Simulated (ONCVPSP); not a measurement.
## Building the ONCV potential for Cd (LDA (Perdew-Wang 92), fully relativistic).

The input file (ONCVPSP 4.0.1):

```
# ATOM AND REFERENCE CONFIGURATION
# atsym  z   nc   nv     iexc    psfile
  Cd 48.00    6    4  -001012      upf
#
#   n    l    f
    1    0    2.00
    2    0    2.00
    2    1    6.00
    3    0    2.00
    3    1    6.00
    3    2   10.00
    4    0    2.00
    4    1    6.00
    4    2   10.00
    5    0    2.00
#
# PSEUDOPOTENTIAL AND OPTIMIZATION
# lmax
    3
#
#   l,   rc,      ep,       ncon, nbas, qcut
    0    1.10    0.00    3    8    9.60
    1    1.30    0.00    5    8   12.80
    2    1.05    0.00    3    6    8.80
    3    1.10    0.03    4    8   10.30
#
# LOCAL POTENTIAL
# lloc, lpopt,  rc(5),   dvloc0
    4    5    0.80    0.00
#
# VANDERBILT-KLEINMAN-BYLANDER PROJECTORs
# l, nproj, debl
    0    2    1.00
    1    1    2.40
    2    1    0.30
    3    2    3.10
#
# MODEL CORE CHARGE
# icmod, fcfact, rcfact
    3    3.50    1.40
#
# LOG DERIVATIVE ANALYSIS
# epsh1, epsh2, depsh
   -5.00    5.00    0.04
#
# OUTPUT GRID
# rlmax, drl
    6.00    0.01
#
# TEST CONFIGURATIONS
# ncnf
    4
# nvcnf
#   n    l    f
    4
    4    0    2.00
    4    1    6.00
    4    2   10.00
    5    0    1.00
#
    4
    4    0    2.00
    4    1    6.00
    4    2   10.00
    5    0    0.00
#
    4
    4    0    2.00
    4    1    6.00
    4    2    9.00
    5    0    0.00
#
    5
    4    0    2.00
    4    1    6.00
    4    2   10.00
    5    0    1.00
    5    1    1.00
#
```

Command:

```bash
oncvpspr.x < Cd.dat > Cd.out
```

The program printed (shortened: citation, most of the input echo, consistency checks and plot data are left out):

```
ONCVPSP  (Optimized Norm-Conservinng Vanderbilt PSeudopotential)
relativistic version 4.0.1

#   n    l    f        energy (Ha)
    1    0    2.00    -9.7302113D+02
    2    0    2.00    -1.4445168D+02
    2    1    6.00    -1.2749277D+02    -1.3455512D+02
    3    0    2.00    -2.6905967D+01
    3    1    6.00    -2.1673672D+01    -2.2934925D+01
    3    2   10.00    -1.4362187D+01    -1.4618770D+01
    4    0    2.00    -3.8872756D+00
    4    1    6.00    -2.3933780D+00    -2.6102774D+00
    4    2   10.00    -4.2699638D-01    -4.5280515D-01
    5    0    2.00    -2.1884925D-01

Reference configufation results
  iterations    25
  all-electron total energy (Ha)   -5.59099025D+03

Begin loop to  construct optimized pseudo wave functions
and semi-local pseudopoentials for all angular momenta

Calculating optimized projector #   1

 for l=   0

    Fraction of norm inside rc  0.789581
    Optimizing pswf for qcut=   9.62 a_B^-1,  ecut=  46.23 Ha
    Residual kinetic energy error=  4.53D-05 Ha

    Energy error per electron        Cutoff
         Ha          eV             Ha
         0.01000     0.27211       31.16
         0.00100     0.02721       38.01
         0.00010     0.00272       43.85
         0.00001     0.00027      154.57

Calculating optimized projector #   2

 for l=   0

    Fraction of norm inside rc  0.033968
    Optimizing pswf for qcut=   9.62 a_B^-1,  ecut=  46.23 Ha
    Residual kinetic energy error=  1.06D-05 Ha

    Energy error per electron        Cutoff
         Ha          eV             Ha
         0.01000     0.27211       24.25
         0.00100     0.02721       33.69
         0.00010     0.00272       40.54
         0.00001     0.00027       47.29

Calculating optimized projector #   1

 for l=   1

    Fraction of norm inside rc  0.838598
    Optimizing pswf for qcut=  12.79 a_B^-1,  ecut=  81.84 Ha
    Residual kinetic energy error=  5.70D-07 Ha

    Energy error per electron        Cutoff
         Ha          eV             Ha
         0.01000     0.27211       43.43
         0.00100     0.02721       55.97
         0.00010     0.00272       65.89
         0.00001     0.00027       73.38

Calculating optimized projector #   1

 for l=   1

    Fraction of norm inside rc  0.862232
    Optimizing pswf for qcut=  12.79 a_B^-1,  ecut=  81.84 Ha
    Residual kinetic energy error=  6.20D-07 Ha

    Energy error per electron        Cutoff
         Ha          eV             Ha
         0.01000     0.27211       43.47
         0.00100     0.02721       56.18
         0.00010     0.00272       66.14
         0.00001     0.00027       73.58

Calculating optimized projector #   1

 for l=   2

    Fraction of norm inside rc  0.384080
    Optimizing pswf for qcut=   8.81 a_B^-1,  ecut=  38.82 Ha
    Residual kinetic energy error=  5.57D-04 Ha

    Energy error per electron        Cutoff
         Ha          eV             Ha
         0.01000     0.27211       28.90
         0.00100     0.02721       36.96
         0.00010     0.00272       70.11
         0.00001     0.00027      131.02

Calculating optimized projector #   1

 for l=   2

    Fraction of norm inside rc  0.396898
    Optimizing pswf for qcut=   8.81 a_B^-1,  ecut=  38.82 Ha
    Residual kinetic energy error=  6.58D-04 Ha

    Energy error per electron        Cutoff
         Ha          eV             Ha
         0.01000     0.27211       29.36
         0.00100     0.02721       37.53
         0.00010     0.00272       89.07
         0.00001     0.00027      145.58

   Wellstate for l =  3  n =  4 kap= -4
     eigenvalue =   0.0300
     asymptotic potential =   0.5300
     half-point radius = 81.5685

   Wellstate for l =  3  n =  5 kap= -4
     eigenvalue =   3.1300
     asymptotic potential =   3.6300
     half-point radius =  2.5462

Calculating optimized projector #   1

 for l=   3

    Fraction of norm inside rc  0.000000
    Optimizing pswf for qcut=  10.30 a_B^-1,  ecut=  53.04 Ha
    Residual kinetic energy error=  4.11D-04 Ha

    Energy error per electron        Cutoff
         Ha          eV             Ha
         0.01000     0.27211        0.00
         0.00100     0.02721        0.08

Calculating optimized projector #   2

 for l=   3

    Fraction of norm inside rc  0.218456
    Optimizing pswf for qcut=  10.30 a_B^-1,  ecut=  53.04 Ha
    Residual kinetic energy error=  2.04D-02 Ha

    Energy error per electron        Cutoff
         Ha          eV             Ha
         0.01000     0.27211       76.96
         0.00100     0.02721      201.89
         0.00010     0.00272      292.23
         0.00001     0.00027      411.62

   Wellstate for l =  3  n =  4 kap=  3
     eigenvalue =   0.0300

   Wellstate for l =  3  n =  5 kap=  3
     eigenvalue =   3.1300

Calculating optimized projector #   1

 for l=   3

    Fraction of norm inside rc  0.000000
    Optimizing pswf for qcut=  10.30 a_B^-1,  ecut=  53.04 Ha
    Residual kinetic energy error=  4.11D-04 Ha

    Energy error per electron        Cutoff
         Ha          eV             Ha
         0.01000     0.27211        0.00
         0.00100     0.02721        0.08

Calculating optimized projector #   2

 for l=   3

    Fraction of norm inside rc  0.219189
    Optimizing pswf for qcut=  10.30 a_B^-1,  ecut=  53.04 Ha
    Residual kinetic energy error=  2.13D-02 Ha

    Energy error per electron        Cutoff
         Ha          eV             Ha
         0.01000     0.27211       77.59
         0.00100     0.02721      203.38
         0.00010     0.00272      292.62
         0.00001     0.00027      416.26

Construct Vanderbilt / Kleinmman-Bylander projectors

B matrix Hermiticity error, ll=  0  kap= -1
   1   2    5.3526D-04

  Orthonormal projector coefficients  2.5833E+01  2.8915E+00

B matrix Hermiticity error, ll=  3  kap= -4
   1   2    5.4024D-08

  Orthonormal projector coefficients -5.3950E+01 -5.2939E+00

B matrix Hermiticity error, ll=  3  kap=  3
   1   2    5.4233D-08

  Orthonormal projector coefficients -5.3899E+01 -5.3186E+00

 Orthonormal scalar projector coefficients, l =  1
  1.3225E+01  3.2656E-03

 Orthonormal spin-orbit projector coefficients, l =  1
  3.5535E-01 -2.4307E-01

 Orthonormal scalar projector coefficients, l =  2
  6.0833E+00  4.7043E-04

 Orthonormal spin-orbit projector coefficients, l =  2
  4.3895E-02 -4.3464E-02

 Orthonormal scalar projector coefficients, l =  3
 -5.3928E+01 -5.3045E+00 -1.1335E-05 -5.3758E-06

 Orthonormal spin-orbit projector coefficients, l =  3
 -2.9973E-02  1.9785E-02  3.6217E-03 -9.0180E-04

Model core correction analysis
  based on d2Exc/dn_idn_j

d2excae - all-electron derivatives

   -2.465722D-02   -2.238303D-02   -1.518980D-02   -1.519459D-03
   -2.238307D-02   -2.103951D-02   -1.538228D-02   -1.892112D-03
   -1.518986D-02   -1.538231D-02   -1.431487D-02   -5.412892D-03
   -1.519462D-03   -1.892094D-03   -5.412378D-03   -2.163625D-02

d2excps - pseudofunction derivatives with no core correction

   -3.878462D-02   -3.454046D-02   -2.298626D-02   -2.496131D-03
   -3.454071D-02   -3.198178D-02   -2.289863D-02   -2.851114D-03
   -2.298658D-02   -2.289879D-02   -2.038738D-02   -7.056600D-03
   -2.496181D-03   -2.851090D-03   -7.055708D-03   -2.516912D-02

rms 2nd derivative error    7.533263E-03

rmatch, rhocmatch    0.5846   31.1415

Teter function model core charge with specified parameters

d2excps - pseudofunction derivatives with core correction

   -3.242238D-02   -2.989772D-02   -2.057940D-02   -2.031678D-03
   -2.989778D-02   -2.848194D-02   -2.105624D-02   -2.525575D-03
   -2.057953D-02   -2.105632D-02   -1.940652D-02   -6.892172D-03
   -2.031683D-03   -2.525534D-03   -6.891278D-03   -2.513300D-02

rms 2nd derivative error    4.968452E-03

Pseudoatom total energy -167.801952

Diagnostic tests using Vanderbilt-Kleinman-Bylander pseudopotentials
  relativistic with J = L +/- 1/2 projectors

   l  kap   rcore       rmatch      e in        delta e    norm test   slope test

   0  -1   1.1021063   1.1355686  -3.8872756   0.0000489   1.0002358   1.0002829
   0  -1   1.1021063   1.1355686  -0.2188493   0.0000106   1.0000856   1.0001082

   1  -2   1.3030676   1.3426315  -2.3933780  -0.0000199   0.9999891   1.0000138
   1   1   1.3030676   1.3426315  -2.6102774  -0.0000062   0.9999963   0.9999978

   2  -3   1.0506054   1.0825041  -0.4269964  -0.0000680   0.9999887   0.9999211
   2   2   1.0506054   1.0825041  -0.4528051   0.0000507   1.0000147   0.9996612

   3  -4   1.1021063   1.1355686   0.0300000   0.0000711   1.0000244   1.0000244
   3   3   1.1021063   1.1355686   0.0300000   0.0001389   1.0000355   1.0000355
   3  -4   1.1021063   1.1355686   3.1300000   0.0000856   0.9999906   0.9999906
   3   3   1.1021063   1.1355686   3.1280203   0.0001093   0.9999943   0.9999943

Diagnostic tests using Vanderbilt-Kleinman-Bylander pseudopotentials
  relativistic with scalar and spin-orbit non-local projectors

   l  kap   rcore       rmatch      e in        delta e    norm test   slope test

   0  -1   1.1021063   1.1355686  -3.8872756   0.0000489   1.0002358   1.0002829
   0  -1   1.1021063   1.1355686  -0.2188493   0.0000106   1.0000856   1.0001082

   1  -2   1.3030676   1.3426315  -2.3933780  -0.0009270   1.0001574   0.9998590
   1   1   1.3030676   1.3426315  -2.6102774  -0.0009494   1.0001689   0.9998753

   2  -3   1.0506054   1.0825041  -0.4269964  -0.0001231   0.9999744   0.9996289
   2   2   1.0506054   1.0825041  -0.4528051  -0.0000064   1.0000016   0.9994010

   3  -4   1.1021063   1.1355686   0.0300000   0.0000737   1.0000243   1.0000243
   3   3   1.1021063   1.1355686   0.0300000   0.0001415   1.0000353   1.0000353
   3  -4   1.1021063   1.1355686   3.1300000   0.0000885   0.9999904   0.9999904
   3   3   1.1021063   1.1355686   3.1280203   0.0001123   0.9999941   0.9999941

Ghost test for J = L + 1/2

 Testing for bound ghosts
   n   l    E NL Schr. Eq   E Basis Diag.   E Cutoff

   1   0       -3.887227       -3.887269    216.42
   2   0       -0.218839        0.109775    216.42

   2   1       -2.393398       -2.393362    131.62

   3   2       -0.427064       -0.399984    110.01

 Testing for highly-localized positive-energy ghosts
       l    <radius>/rc     E Basis Diag.   E Cutoff

       0        0.222416        3.659036    216.42  WARNING - GHOST(+)

       3        0.529430        1.522874    317.04  WARNING - GHOST(+)

Ghost test for J = L - 1/2

 Testing for bound ghosts
   n   l    E NL Schr. Eq   E Basis Diag.   E Cutoff

   1   0       -3.887227       -3.887269    216.42
   2   0       -0.218839        0.109775    216.42

   2   1       -2.610284       -2.610263    131.62

   3   2       -0.452754       -0.427870    110.01

 Testing for highly-localized positive-energy ghosts
       l    <radius>/rc     E Basis Diag.   E Cutoff

       0        0.222416        3.659036    216.42  WARNING - GHOST(+)

       3        0.526961        1.544912    317.04  WARNING - GHOST(+)

Test configuration 0

   n   l kap    f        eae           eps        diff
   1   0  -1  2.0000 -973.02113140
   2   0  -1  2.0000 -144.45168092
   2   1  -2  4.0000 -127.49276763
   2   1   1  2.0000 -134.55512407
   3   0  -1  2.0000  -26.90596749
   3   1  -2  4.0000  -21.67367208
   3   1   1  2.0000  -22.93492497
   3   2  -3  6.0000  -14.36218671
   3   2   2  4.0000  -14.61877029
   4   0  -1  2.0000   -3.88727563   -3.88722678    4.89E-05
   4   1  -2  4.0000   -2.39337800   -2.39339785   -1.99E-05
   4   1   1  2.0000   -2.61027737   -2.61028362   -6.25E-06
   4   2  -3  6.0000   -0.42699638   -0.42706438   -6.80E-05
   4   2   2  4.0000   -0.45280515   -0.45275442    5.07E-05
   5   0  -1  2.0000   -0.21884925   -0.21883869    1.06E-05

    Total energies and differences
      AE_ref= -5.59099025E+03  AE_tst= -5.59099025E+03  dif=  0.00E+00
      PS_ref= -1.67801952E+02  PS_tst= -1.67801952E+02  dif=  1.65E-12
      PSP excitation error= -1.65E-12

Test configuration 1

   n   l kap    f        eae           eps        diff
   1   0  -1  2.0000 -973.34928910
   2   0  -1  2.0000 -144.77618002
   2   1  -2  4.0000 -127.81745593
   2   1   1  2.0000 -134.87990773
   3   0  -1  2.0000  -27.23145211
   3   1  -2  4.0000  -21.99915339
   3   1   1  2.0000  -23.26038199
   3   2  -3  6.0000  -14.68735535
   3   2   2  4.0000  -14.94392467
   4   0  -1  2.0000   -4.21480424   -4.21486270   -5.85E-05
   4   1  -2  4.0000   -2.72141192   -2.72145671   -4.48E-05
   4   1   1  2.0000   -2.93814372   -2.93820527   -6.15E-05
   4   2  -3  6.0000   -0.75197086   -0.75203496   -6.41E-05
   4   2   2  4.0000   -0.77809543   -0.77804368    5.17E-05
   5   0  -1  1.0000   -0.49429227   -0.49428112    1.11E-05

    Total energies and differences
      AE_ref= -5.59099025E+03  AE_tst= -5.59063661E+03  dif=  3.54E-01
      PS_ref= -1.67801952E+02  PS_tst= -1.67448326E+02  dif=  3.54E-01
      PSP excitation error=  1.17E-05

Test configuration 2

   n   l kap    f        eae           eps        diff
   1   0  -1  2.0000 -973.72310918
   2   0  -1  2.0000 -145.14440867
   2   1  -2  4.0000 -128.18597840
   2   1   1  2.0000 -135.24857843
   3   0  -1  2.0000  -27.60077540
   3   1  -2  4.0000  -22.36846578
   3   1   1  2.0000  -23.62967717
   3   2  -3  6.0000  -15.05624605
   3   2   2  4.0000  -15.31280020
   4   0  -1  2.0000   -4.58587222   -4.58609901   -2.27E-04
   4   1  -2  4.0000   -3.09278073   -3.09286126   -8.05E-05
   4   1   1  2.0000   -3.30941481   -3.30955878   -1.44E-04
   4   2  -3  6.0000   -1.11781173   -1.11787470   -6.30E-05
   4   2   2  4.0000   -1.14439704   -1.14434839    4.86E-05
   5   0  -1  0.0000   -0.79557780   -0.79557780    0.00E+00

    Total energies and differences
      AE_ref= -5.59099025E+03  AE_tst= -5.58999294E+03  dif=  9.97E-01
      PS_ref= -1.67801952E+02  PS_tst= -1.66804664E+02  dif=  9.97E-01
      PSP excitation error=  1.73E-05

Test configuration 3

   n   l kap    f        eae           eps        diff
   1   0  -1  2.0000 -974.35647875
   2   0  -1  2.0000 -145.78366687
   2   1  -2  4.0000 -128.82491276
   2   1   1  2.0000 -135.88737670
   3   0  -1  2.0000  -28.23376393
   3   1  -2  4.0000  -23.00137645
   3   1   1  2.0000  -24.26286657
   3   2  -3  6.0000  -15.69032317
   3   2   2  4.0000  -15.94697908
   4   0  -1  2.0000   -5.19446291   -5.19396404    4.99E-04
   4   1  -2  4.0000   -3.69163022   -3.69110541    5.25E-04
   4   1   1  2.0000   -3.91155010   -3.91101749    5.33E-04
   4   2  -3  5.4000   -1.68084454   -1.68053173    3.13E-04
   4   2   2  3.6000   -1.70951791   -1.70906792    4.50E-04
   5   0  -1  0.0000   -1.19713828   -1.19713828    0.00E+00

    Total energies and differences
      AE_ref= -5.59099025E+03  AE_tst= -5.58858695E+03  dif=  2.40E+00
      PS_ref= -1.67801952E+02  PS_tst= -1.65398810E+02  dif=  2.40E+00
      PSP excitation error=  1.62E-04

Test configuration 4

   n   l kap    f        eae           eps        diff
   1   0  -1  2.0000 -973.09206525
   2   0  -1  2.0000 -144.52067756
   2   1  -2  4.0000 -127.56178514
   2   1   1  2.0000 -134.62417921
   3   0  -1  2.0000  -26.97581119
   3   1  -2  4.0000  -21.74350051
   3   1   1  2.0000  -23.00473343
   3   2  -3  6.0000  -14.43182593
   3   2   2  4.0000  -14.68839871
   4   0  -1  2.0000   -3.95839002   -3.95614903    2.24E-03
   4   1  -2  4.0000   -2.46468559   -2.46251061    2.17E-03
   4   1   1  2.0000   -2.68151790   -2.67933324    2.18E-03
   4   2  -3  6.0000   -0.49613026   -0.49413027    2.00E-03
   4   2   2  4.0000   -0.52213034   -0.52000379    2.13E-03
   5   0  -1  1.0000   -0.26511275   -0.26378167    1.33E-03
   5   1  -2  0.6667   -0.08024517   -0.08094823   -7.03E-04
   5   1   1  0.3333   -0.08878382   -0.08982773   -1.04E-03

    Total energies and differences
      AE_ref= -5.59099025E+03  AE_tst= -5.59081454E+03  dif=  1.76E-01
      PS_ref= -1.67801952E+02  PS_tst= -1.67628020E+02  dif=  1.74E-01
      PSP excitation error=  1.78E-03
```

The run took about 8 s on one core of a shared server CPU.
